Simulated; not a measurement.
Results of a calculation; reference values are marked as such.
Ionisation ladder of actinium, from Ac53+ to Ac63+. Each ion is in the ground configuration listed by NIST, and IE = E(next ion) - E(this ion). Code: a radial shooting solver on a logarithmic mesh with Libxc functionals. Model: scalar-relativistic Kohn-Sham, PBE, spin-polarised, spherical densities, finite nucleus; open shells are filled with parallel spins first (spin-orbit coupling, left out, can overturn this in heavy ions); Fermi nuclear charge, rms radius 5.6697 fm.

species      configuration  E (hartree)  IE, Delta-SCF (eV)  -e(HOMO) (eV)     HOMO  <r> HOMO (bohr)  IE, NIST (eV)       kind  error (eV)
Ac53+                 [Kr]  -23572.2686              3337.2         3304.8       4p            0.319           3264     theory       +73.2
Ac54+    [Ar] 3d10 4s2 4p5  -23449.6298              3406.6         3374.4  4p down            0.318           3334     theory       +72.6
Ac55+    [Ar] 3d10 4s2 4p4  -23324.4402              3475.2         3443.5  4p down            0.316           3409     theory       +66.2
Ac56+    [Ar] 3d10 4s2 4p3  -23196.7281              3564.1         3530.9    4p up            0.315           3479     theory       +85.1
Ac57+    [Ar] 3d10 4s2 4p2  -23065.7497              3634.9         3602.0    4p up            0.313           3811     theory      -176.1
Ac58+    [Ar] 3d10 4s2 4p1  -22932.1701              3704.8         3672.3    4p up            0.312           3893     theory      -188.2
Ac59+        [Ar] 3d10 4s2  -22796.0196              4114.7         4080.6       4s            0.300           4093     theory       +21.7
Ac60+        [Ar] 3d10 4s1  -22644.8088              4195.3         4161.0    4s up            0.299           4175  semi-emp.       +20.3
Ac61+            [Ar] 3d10  -22490.6334              6836.5         6760.1       3d            0.139           6767     theory       +69.5
Ac62+             [Ar] 3d9  -22239.3981              6998.4         6921.6  3d down            0.139           6923     theory       +75.4
Ac63+             [Ar] 3d8  -21982.2103              7161.3         7084.1  3d down            0.138           7088     theory       +73.3

Reference values: NIST Atomic Spectra Database (exp. = measured, semi-emp. = semi-empirical, theory = theoretical value adopted there). The ionisation energy per charge of the ion left behind rises most, in proportion, at Ac61+ ([Ar] 3d10), from 68.776 to 110.27 eV. Open shells are spherical and high-spin; term and fine-structure splittings are not resolved. Spin-orbit splitting is averaged out at the scalar-relativistic level.

Cost: 12 timed runs behind this needed 0.14 to 5.5 s of wall time each (median 0.17 s), on one thread (processor not recorded).
